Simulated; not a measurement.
**Molecular dynamics of CH6Al2O**

Input file:

```yaml
crystal:
  periodic: [false, false, false]
  atoms:
    - { symbol: C, position_ang: [-1.073312, -0.25036, -1.232105] }
    - { symbol: Al, position_ang: [0.271698, -0.292636, 0.143723] }
    - { symbol: O, position_ang: [1.091843, -1.780586, 0.279144] }
    - { symbol: Al, position_ang: [0.893244, 1.419201, 1.606839] }
    - { symbol: H, position_ang: [-1.814717, -1.047807, -1.107244] }
    - { symbol: H, position_ang: [-1.629902, 0.691597, -1.261274] }
    - { symbol: H, position_ang: [-0.640996, -0.387736, -2.229888] }
    - { symbol: H, position_ang: [0.696945, -2.396799, -0.424029] }
    - { symbol: H, position_ang: [0.240126, 1.618741, 2.95141] }
    - { symbol: H, position_ang: [1.965052, 2.426364, 1.273444] }
magnetization:
  spin_polarized: true
basis:
  gaussian: { orbitals: STO-3G }
hamiltonian:
  xc: pbe0
  dispersion: d4
md:
  timestep: 0.5
  n_steps: 595
  ensemble: nvt_langevin
  temperature: 2000.0
  initial_velocities: maxwell_boltzmann
  seed: 436429
  friction: 0.5
```

Command:

```bash
$ dft run input.yaml --threads 1 --pin off --max-ram 2048MiB --backend cpu --events-out ev --progress --plain --runs-dir out
```

It starts from a relaxed structure.

Output, in part (step lines, the closing report, with atoms numbered from 0):

```
md step     0: t =     0.00 fs  T =  1800.0 K  F+E_penalty+E_count = -16166.65780152 eV  E_kin = 2.326680 eV  (23 SCF iters)
[... lines left out ...]
Total energy: -16165.63106153 eV, -594.0759840530 hartree
Atom 0 at    -1.591234    -0.657457    -0.875036 Å, force     1.653261     5.039607    -0.623338 eV/Å
Atom 1 at     0.088218    -0.308264     0.066602 Å, force     0.707209    -1.178096     1.719165 eV/Å
Atom 2 at     1.063400    -1.782996    -0.057733 Å, force    -0.103229     2.260901     0.880398 eV/Å
Atom 3 at     1.130613     1.465095     1.447278 Å, force    -1.271433    -0.651462    -0.629932 eV/Å
Atom 4 at    -2.427953    -1.102376    -0.396116 Å, force    -0.633925    -1.400528     0.421825 eV/Å
Atom 5 at    -1.982872     0.434017    -1.117137 Å, force     0.852965    -2.742955    -0.153688 eV/Å
Atom 6 at    -1.181797    -1.128126    -1.783694 Å, force    -1.373718    -0.153020    -0.081279 eV/Å
Atom 7 at     0.679027    -2.246954    -0.850264 Å, force    -0.574464    -0.753464    -0.792835 eV/Å
Atom 8 at     0.743045     2.285418     2.730660 Å, force     0.286680    -0.856551    -1.013496 eV/Å
Atom 9 at     2.342630     1.874458     0.671467 Å, force     0.456655     0.435568     0.273181 eV/Å
Dipole moment:    -0.136625     0.163661    -0.002866 e Å
```

The steps, from the saved trajectory:

```
time (fs)  T (K)  potential energy less start (eV)
      0.0   1800                             0.000
      9.5   2139                             0.996
     19.0   1946                             1.334
     28.5   2508                             1.406
     38.0   1956                             1.458
     47.5   1658                             1.841
     57.0   1874                             2.025
     66.5   1434                             1.779
     76.0   2562                             1.241
     85.5   1793                             1.534
     95.0   2147                             1.741
    104.5   1708                             2.244
    114.0   1658                             1.429
    123.5   1248                             0.748
    133.0   2339                             1.337
    142.5   1460                             0.805
    152.0   2084                             0.830
    161.5   2643                             1.499
    171.0   1582                             1.973
    180.5   1001                             1.583
    190.0   1519                             2.517
    199.5   1551                             1.746
    209.0   2180                             2.015
    218.5   1999                             1.282
    228.0   1571                             2.433
    237.5   2417                             1.295
    247.0   2446                             1.772
    256.5   1981                             1.277
    266.0   1214                             2.159
    275.5   2980                             1.356
    285.0   1093                             1.715
    294.5   1401                             1.101
```

All steps were run. A run of 0.3 ps of so small a system gives no equilibrium averages. The friction is so strong that the motion is overdamped, so the time scale means little. Limits of this set-up: minimal basis.

The same pairs are bonded in the first frame and the last. Pairs count as bonded within 1.25 times the sum of covalent radii (0.12 Å more for H–H).

Last frame:

```xyz
10
Properties=species:S:1:pos:R:3
C -1.591 -0.657 -0.875
Al 0.088 -0.308 0.067
O 1.063 -1.783 -0.058
Al 1.131 1.465 1.447
H -2.428 -1.102 -0.396
H -1.983 0.434 -1.117
H -1.182 -1.128 -1.784
H 0.679 -2.247 -0.850
H 0.743 2.285 2.731
H 2.343 1.875 0.671
```

Run time: 15 min on 1 CPU thread of a shared host.
